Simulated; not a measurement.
PBE against PBE0 for C2H6ClGe (SMILES [CH3][Ge]([CH3])[Cl]), multiplicity 2. Each level is taken at its own relaxed geometries (where no basis is named, def2-TZVP; DFT functionals carry a dispersion term only where D3 is named).

The structure compared is the lowest at PBE0 among those that both levels reach and that pass the checks made (modes over 15 cm⁻¹, clear bonding, no singlet with degenerate open orbitals and, where defined, T1 under 0.022 for singlets or 0.03 for open shells and <S²> within 0.1 of the pure value). Its geometry at PBE0:

```xyz
10

C     -1.2641    -1.0211     0.3245
Ge     0.1924     0.1771     0.8664
C      1.4368     0.5670    -0.5999
Cl    -0.7469     2.0768     1.3858
H     -1.9695    -1.1495     1.1444
H     -0.8577    -1.9931     0.0405
H     -1.7831    -0.5802    -0.5301
H      1.9366    -0.3503    -0.9153
H      0.8730     0.9810    -1.4394
H      2.1824     1.2923    -0.2769
```
Charge 0, spin multiplicity 2.

| quantity | PBE | PBE0 | PBE − PBE0 |
|---|---|---|---|
| mean Cl–Ge bond (Å) | 2.206 | 2.182 | +0.024 |
| mean C–Ge bond (Å) | 1.985 | 1.962 | +0.022 |
| mean C–H bond (Å) | 1.098 | 1.091 | +0.007 |
| highest mode (cm⁻¹) | 3091 | 3170 | -78 |
| harmonic zero-point energy (kcal/mol) | 44.86 | 46.29 | -1.42 |

The ab initio and DFT runs are unrestricted. Only some starts were tried; other isomers or loose complexes may lie lower. Modes are matched by rank, not by symmetry. 

PBE0 is itself an approximate functional, so these are differences between two approximations. Differences are taken before rounding.
Like structures have the same bonds, angles within 12° and torsions within 30°; open shells and d-metal species must also agree within 0.045 Å and 12 % in the top mode, and such a diatomic may not be both longer by over 0.015 Å and stiffer by over 3 % at one level, to screen out the grossest mismatches of electronic state.
Bonds are judged by distance (1.2 times the sum of covalent radii, 1.32 for bridging hydrogen, 1.5 where pieces are held stiffly; atoms across a flat four-ring of two O, N, S or halogen bridges, and doubly bridged s-block atoms, are not joined).
